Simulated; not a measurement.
Consider the substitution at a C–O bond: `C[O][Zn][O][SiH3]` + `[CH3][Al]([NH2])[Cl]` → `C[NH][Al]([CH3])[Cl]` + `[OH][Zn][O][SiH3]`.

Computed with an electronic-structure code on PBE0-D4/def2-TZVP structures; ΔE is electronic, products minus reactants. CBS: MP2 limit from def2 TZ/QZ plus the TZ coupled-cluster correction, frozen cores. Functionals use def2-TZVPP. Scalar relativity is left out up to krypton. One conformer a species, not always the lowest.

```csv
level,ΔE (kJ/mol),difference from CCSD(T)/CBS
r2SCAN-D4,-19.6,4.3
r2SCANh-D4,-20.1,3.8
CAM-B3LYP-D4,-19.2,4.7
ωB97M-V,-21.6,2.3
B2PLYP,-20.0,3.9
PBE,-21.3,2.6
revPBE,-19.4,4.5
r2SCAN,-19.1,4.8
r2SCANh,-19.6,4.3
BHLYP,-16.8,7.1
HF/def2-SVP,-4.2,19.7
MP2/def2-SVP,-15.6,8.3
CCSD/def2-SVP,-12.5,11.4
CCSD(T)/def2-SVP,-13.0,10.9
CCSD/def2-TZVPP,-22.1,1.8
MP2/def2-QZVPP,-27.2,-3.3
CCSD(T)/CBS,-23.9,0
```

Largest T1 diagnostic among the species: 0.016.

At CCSD(T), def2-SVP lies +10.9 kJ/mol from the extrapolated value and def2-TZVPP +0.8 kJ/mol. In def2-TZVPP, CCSD(T) changes the Hartree–Fock value by −11.0 kJ/mol (the triples alone add −1.0 kJ/mol) and MP2 by −14.6 kJ/mol. Leaving LDA and LC-ωPBE aside and taking each functional with its dispersion term where it has one, the values, not all of them listed here, spread over 4.9 kJ/mol, from PBE-QIDH to BHLYP-D4. LDA lies −3.9 kJ/mol from PBE without D4.

Wall-clock times of runs on species here (8 to 12 atoms): LC-wPBE/def2-TZVPP single point (2 runs), 1.6 to 2.4 s each on 2 to 4 threads, plus one NVIDIA H100 GPU for one of the runs; CCSD(T)/def2-TZVPP single point (2 runs), 79 s to 3.9 min each on 2 to 4 threads. They ran on various AMD EPYC and Arm Neoverse processors (where recorded). Some hosts and some GPUs were shared, and the program was a development build.
